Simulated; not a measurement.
Reactions of BFH₅NOSi (`NB(F)O[SiH3]`).

Calculated with an electronic-structure code (gas phase, PBE0-D4/def2-TZVP geometries, no zero-point term in ΔE). CCSD(T)/CBS adds triple-zeta CCSD(T) − MP2 to the extrapolated MP2 energy (def2 sets, frozen cores). This one scheme is used for every species. DFT in def2-TZVPP. Each species was taken in one conformer, which may not be the lowest.

```csv
reaction,r2SCAN-D4 (kJ/mol),ωB97M-V (kJ/mol)
`NB(F)O[SiH3]` + `OP[SiH3]` → `OP([SiH3])[SiH3]` + `NB(O)F`,69,76
`NB(F)O[SiH3]` + H₂S → `FB(S)O[SiH3]` + NH₃,40,44
`NB(F)O[SiH3]` → `OB(F)N[SiH3]`,39,38
`NB(F)O[SiH3]` + H₂O → `OB(F)O[SiH3]` + NH₃,-27,-27
`NB(F)O[SiH3]` + HCl → `FB(Cl)O[SiH3]` + NH₃,23,24
`NB(F)O[SiH3]` + CH₃OH → `COB(N)O[SiH3]` + H–F,24,22
`NB(F)O[SiH3]` + H–F → `NB(F)F` + silanol,-24,-22
`NB(F)O[SiH3]` + H₂ → `NBF` + silanol,103,98
`NB(F)O[SiH3]` + `O[SiH2]N[SiH3]` → `[SiH3]N[SiH2]O[SiH3]` + `NB(O)F`,-10,-10
`NB(F)O[SiH3]` + `NC[SiH3]` → `NC([SiH3])[SiH3]` + `NB(O)F`,98,100
```

**Question.** Give the CCSD(T)/CBS values in the same order. (Best estimate.)

**Answer.** Computed: 75, 41, 38, -24, 25, 17, -16, 98, -11, 101 kJ/mol.

Largest T1 diagnostic: 0.014, for `OP([SiH3])[SiH3]`.

Wall times of runs on species here: PBE0-D4/def2-TZVP vibrational analysis (20 runs), 0.15 s to 4.2 min each. They ran on 2 to 4 threads of various AMD EPYC, Arm Neoverse and Intel Xeon processors (where recorded). Some shared hosts; development build.
